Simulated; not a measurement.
Exchange energies: the exact (Fock) value of the Kohn-Sham orbitals and density-functional approximations, as 100 (|E| - |E exact|)/|E exact|, negative where the magnitude is too small. Species: Yb2+ [Xe] 4f14; Au [Xe] 4f14 5d10 6s1. Calculated with a radial shooting solver on a logarithmic mesh with Libxc functionals: non-relativistic Kohn-Sham, LDA (Slater exchange, Perdew-Wang correlation), spin-polarised, spherical densities, point nucleus. Every spin shell is full or empty, so the densities are truly spherical. Functionals are evaluated on that one density, not self-consistently.

| functional | Yb2+ | Au |
|---|---|---|
| exact (hartree) | -275.509 | -337.981 |
| LDA | -3.80 | -3.77 |
| B88 | +0.34 | +0.11 |
| RPBE | +0.05 | -0.18 |
| PW91 | +0.32 | +0.09 |
| WC | -0.40 | -0.58 |
| EV93 | -0.20 | -0.47 |
| APBE | +0.54 | +0.29 |
| revTPSS | -0.66 | -0.86 |
| MS2 | -0.41 | -0.63 |
| Tao-Mo | -0.58 | -0.79 |
| TASK | -1.76 | -1.81 |

Of two timed runs behind this, the shorter took 0.45 s of wall time and the longer 0.46 s, on one thread (processor not recorded).
